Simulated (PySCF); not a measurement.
# Dipole response of At (astatine, neutral)

[Xe] 4f14 5d10 6s2 6p5, 2P determinant. All numbers are calculated (PySCF 2.14, scalar relativity by spin-free X2C-1e, in aug-cc-pwCVTZ-DK3 (11s10p8d5f1g, 125 functions)). Coupled (time-dependent) response in atomic units; α is the mean over directions.

```csv
method,mean α (bohr³),"α xx, yy, zz",C₆ (like pair),S(−4)
MN15,39.67,"35.48, 41.77, 41.77",482.9,323.5
```

S(−4) is the Cauchy moment in α(ω) = α(0) + S(−4) ω² + …

Reference α: 42 ± 4 bohr³ (recommended; Schwerdtfeger and Nagle, table of static dipole polarizabilities (2023 update)). Published C₆: 351.0 (Gould and Bucko (2016)).

Spin-orbit coupling is absent.

α(iu) at MN15:

```csv
u (hartree),α(iu) (bohr³)
0,39.67
0.0500,38.88
0.100,36.76
0.200,30.58
0.300,24.45
0.500,15.80
0.750,10.05
1.00,7.033
1.50,4.152
2.00,2.829
3.00,1.609
5.00,0.7378
```

A single London oscillator, α(iu) = α/(1 + u²/ω²), gives C₆ = (3/4) ω α². Matching the computed C₆ needs ω = 4 × 482.9 / (3 × 39.67²) = 0.409 hartree.

The components differ because the open shell of this determinant is not spherical; for a pure term their mean is the scalar polarisability.

Spin-orbit coupling, absent here, splits the open shell strongly.
